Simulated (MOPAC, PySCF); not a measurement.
C12H10, SMILES `c1ccccc1-c1ccccc1` (C–C–C–C torsion 37°), neutral singlet in the gas phase. 

Cartesian coordinates (Å):
```xyz
22

C      3.5629    -0.1422     0.0252
C      2.9076     1.0872     0.1383
C      1.5131     1.1422     0.1501
C      0.7415    -0.0296     0.0481
C     -0.7415     0.0296     0.0602
C     -1.4286     1.0819    -0.5717
C     -2.8230     1.1384    -0.5602
C     -3.5629     0.1422     0.0831
C     -2.8944    -0.9102     0.7150
C     -1.5000    -0.9650     0.7039
C      1.4155    -1.2591    -0.0656
C      2.8099    -1.3154    -0.0764
H      4.6546    -0.1858     0.0164
H      3.4862     2.0100     0.2270
H      1.0123     2.1061     0.2638
H     -0.8620     1.8526    -1.0987
H     -3.3354     1.9613    -1.0649
H     -4.6546     0.1858     0.0920
H     -3.4625    -1.6899     1.2285
H     -0.9881    -1.7788     1.2220
H      0.8377    -2.1799    -0.1704
H      3.3116    -2.2814    -0.1739
```
Charge 0, spin multiplicity 1.

All levels are single points at this geometry (B3LYP-D3(BJ)/def2-SVP); Pople sets use spherical d functions. Orbital energies aren't observables, and empty levels follow the basis.

HF/3-21G in PySCF gives HOMO (eV) = -8.21.

### Question
Estimate the HOMO (eV) from each of these levels: TPSSh-D3(BJ)/def2-TZVP in PySCF; B3LYP/3-21G in PySCF; B3LYP/6-31G* in PySCF; M06-2X/6-31G* in PySCF; PBE/6-31G* in PySCF; SVWN5/6-31G* in PySCF; HF/STO-3G in PySCF; AM1 in MOPAC.

### Answer

| level | HOMO (eV) |
|---|---|
| TPSSh-D3(BJ)/def2-TZVP in PySCF | -6.00 |
| B3LYP/3-21G in PySCF | -6.17 |
| B3LYP/6-31G* in PySCF | -6.03 |
| M06-2X/6-31G* in PySCF | -7.35 |
| PBE/6-31G* in PySCF | -5.37 |
| SVWN5/6-31G* in PySCF | -5.54 |
| HF/STO-3G in PySCF | -6.49 |
| AM1 in MOPAC | -8.94 |
